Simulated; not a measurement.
A set of 12 reactions (redistribution), with CCSD(T)/CBS values in kJ/mol:

```
                                                                                 reaction      ΔE
                      `CB(F)[SeH]` + `F[SiH2]OC[SiH3]` → `F[SiH2]OC[SeH]` + `CB(F)[SiH3]`   118.1
                `[CH3][SnH2][SiH3]` + `B[BH][GeH3]` → `[BH2][SnH2][SiH3]` + `C[BH][GeH3]`    -4.2
        `F[Si](F)([SiH3])Cl` + `C[S][GeH2][Cl]` → `F[Si](F)(Cl)[S][GeH2][Cl]` + `C[SiH3]`  -115.6
                      `BO[SiH2]C#C` + `O=[C](O)[GeH3]` → `C#C[SiH2]C(=O)O` + `B[O][GeH3]`    59.8
          `O[SiH2]/C=C/[SeH]` + `O[SiH2][SiH2]O` → `O[SiH2][SiH2][SeH]` + `O/C=C/[SiH2]O`    26.8
          `CN[SiH](C)N` + `N[SiH](F)[CH2][AlH2]` → `C[SiH](N)[CH2][AlH2]` + `CN[SiH](N)F`    21.6
                   `CCOBO` + `[CH3][GeH]([Cl])[SeH]` → `CCOBCl` + `[CH3][GeH]([OH])[SeH]`    82.6
  `O[SiH2][Si](F)(Cl)Cl` + `C[SiH](F)[GeH3]` → `F[Si](Cl)(Cl)[GeH3]` + `C[SiH](F)[SiH2]O`     3.5
                              `B[SiH](C)BF` + `N[SiH2]OCO` → `B[SiH](C)CO` + `N[SiH2]OBF`  -205.0
`[CH3][AlH][CH2]Br` + `[CH3][InH][O][SiH3]` → `[CH3][AlH][O][SiH3]` + `[CH3][InH][CH2]Br`   -87.4
                                  `C=NB(F)Br` + `[Cl][SnH3]` → `FB(Cl)Br` + `C=[N][SnH3]`    95.5
                            `C[O][Mg][Br]` + `Cl[SiH2]Br` → `[Br][Mg][Br]` + `CO[SiH2]Cl`   -98.9
```

Calculated with an electronic-structure code (gas phase, PBE0-D4/def2-TZVP geometries, no zero-point term in ΔE). CCSD(T)/CBS is the MP2 limit (def2-TZVPP, def2-QZVPP) plus CCSD(T) − MP2 in def2-TZVPP, frozen cores. This one scheme is used for every species. Double bonds are as drawn, so ΔE can hold a change between cis and trans. DFT in def2-TZVPP. B3LYP here is the variant with VWN-RPA as its local correlation; programs differ in this. Elements past krypton have def2 core potentials. For Br, Ge, In, Mg, Se, Sn outer-core shells are correlated without core-valence functions, which leaves a few kJ/mol of doubt a bond. Scalar relativity is left out up to krypton. Each species was taken in one conformer, which may not be the lowest. Close contacts that the SMILES don't draw, and that count in the energies: Al···F 2.03 Å in `N[SiH](F)[CH2][AlH2]`; Br···In 3.07 Å in `[CH3][InH][CH2]Br`.

(1) Give the mean, mean absolute and largest difference (level minus CCSD(T)/CBS, kJ/mol) for: PBE-D4, PBE0-D4, ωB97X-V, ωB97M-V, PBE, PBE0, B3LYP, HF/def2-TZVPP, SCS-MP2/def2-TZVPP, CCSD/def2-TZVPP, CCSD(T)/def2-TZVPP, HF/def2-QZVPP, MP2/def2-QZVPP, MP2/CBS(def2). (An estimate is asked.)

The largest T1 diagnostic in the set is 0.016, for `C#C[SiH2]C(=O)O` (customary mark 0.02).

CCSD(T)/CBS is a level of theory with its own doubt, and the functionals carry their triple-zeta basis error, so these figures describe this set and don't rank the functionals.

## Answers

(1) The program gave:
```tsv
level	mean	mean absolute	largest
PBE-D4	1.5	8.4	18.6
PBE0-D4	0.5	5.8	-17.3
ωB97X-V	0.2	4.0	-7.6
ωB97M-V	-0.5	3.3	-7.0
PBE	2.3	8.8	19.9
PBE0	1.2	5.9	-16.1
B3LYP	2.3	4.3	13.4
HF/def2-TZVPP	-0.7	8.7	-27.4
SCS-MP2/def2-TZVPP	-1.4	3.6	9.3
CCSD/def2-TZVPP	-0.9	1.9	-7.1
CCSD(T)/def2-TZVPP	-1.3	2.1	-6.1
HF/def2-QZVPP	-0.3	8.8	-25.7
MP2/def2-QZVPP	-1.2	3.9	-10.8
MP2/CBS(def2)	-0.8	3.7	-10.6
```

Wall times of runs on species here (3 to 15 atoms): PBE-D4/def2-TZVPP single point (48 runs), 0.75 to 7 s each on 2 to 4 threads, plus one NVIDIA H100 GPU for one of the runs; wB97X-V/def2-TZVPP single point (48 runs), 2.1 to 20 s each on 2 to 4 threads, plus one NVIDIA H100 GPU for one of the runs; B97M-V/def2-TZVPP single point (34 runs), 2.5 to 20 s each on 2 to 4 threads; MP2/def2-QZVPP single point (47 runs), 3.9 to 74 s each on 2 to 4 threads, plus one NVIDIA H100 GPU for 2 of the runs; PBE0-D4/def2-TZVP relaxation (48 runs), 2.9 s to 2.9 min each on 2 to 4 threads, plus one NVIDIA H100 GPU for 2 of the runs; PBE0-D4/def2-TZVP vibrational analysis (34 runs), 9.5 s to 11 min each on 2 to 4 threads, plus one NVIDIA H100 GPU for one of the runs. They ran on various AMD EPYC, Arm Neoverse and Intel Xeon processors (where recorded). Some hosts and some GPUs were shared, so the times are rough. The program was a development build.
